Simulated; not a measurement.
Lv, 116 electrons, occupied as [Rn] 5f14 6d10 7s2 7p4 (a chosen configuration; the ground configuration is not known).

Method: scalar-relativistic Kohn-Sham, LDA (Slater exchange, Perdew-Wang correlation), spin-unpolarised, spherical densities, finite nucleus; Fermi nuclear charge, rms radius 6.12 fm (estimated from 0.836 A^(1/3) + 0.57 fm); computed with a radial shooting solver on a logarithmic mesh with Libxc functionals.

Energy parts (hartree):
total: -51620.5791
kinetic: 70642.2405
electron-nucleus: -139662.0476
Hartree: 18105.9478
exchange-correlation: -706.7199

Orbitals (lengths in bohr, moments of r in powers of bohr; r(max) is where P^2 peaks; r(90%) holds 90 % of the orbital's charge):
| orbital | occ. | eigenvalue (hartree) | <r^2> | r(90%) | r(max) |
|---|---|---|---|---|---|
| 1s | 2 | -7785.049 | 0.0001235 | 0.0176 | 0.004753 |
| 2s | 2 | -1614.418 | 0.001786 | 0.0611 | 0.03189 |
| 2p | 6 | -1180.018 | 0.001944 | 0.0654 | 0.03033 |
| 3s | 2 | -436.7985 | 0.01173 | 0.149 | 0.09309 |
| 3p | 6 | -321.5299 | 0.01457 | 0.168 | 0.1030 |
| 3d | 10 | -256.7239 | 0.01255 | 0.160 | 0.08572 |
| 4s | 2 | -127.3193 | 0.05231 | 0.308 | 0.2067 |
| 4p | 6 | -90.08476 | 0.06807 | 0.353 | 0.2349 |
| 4d | 10 | -65.48998 | 0.07359 | 0.372 | 0.2380 |
| 4f | 14 | -43.34141 | 0.06586 | 0.363 | 0.1997 |
| 5s | 2 | -34.50231 | 0.1986 | 0.592 | 0.4098 |
| 5p | 6 | -21.94895 | 0.2724 | 0.696 | 0.4750 |
| 5d | 10 | -12.85266 | 0.3461 | 0.794 | 0.5213 |
| 6s | 2 | -7.03600 | 0.7864 | 1.18 | 0.7995 |
| 5f | 14 | -4.62821 | 0.4732 | 0.955 | 0.5662 |
| 6p | 6 | -3.47846 | 1.229 | 1.48 | 0.9729 |
| 6d | 10 | -0.97615 | 2.249 | 2.06 | 1.215 |
| 7s | 2 | -0.79817 | 4.286 | 2.81 | 1.737 |
| 7p | 4 | -0.19896 | 10.54 | 4.54 | 2.492 |

The highest occupied level is 7p at -5.414 eV. The electron density at the nucleus is 5.886e+07 e/bohr^3 (large components only). The density falls to 0.001 e/bohr^3 at r = 4.91 bohr.

Timing: the run behind this took 0.25 s (wall time) on one thread (processor not recorded).
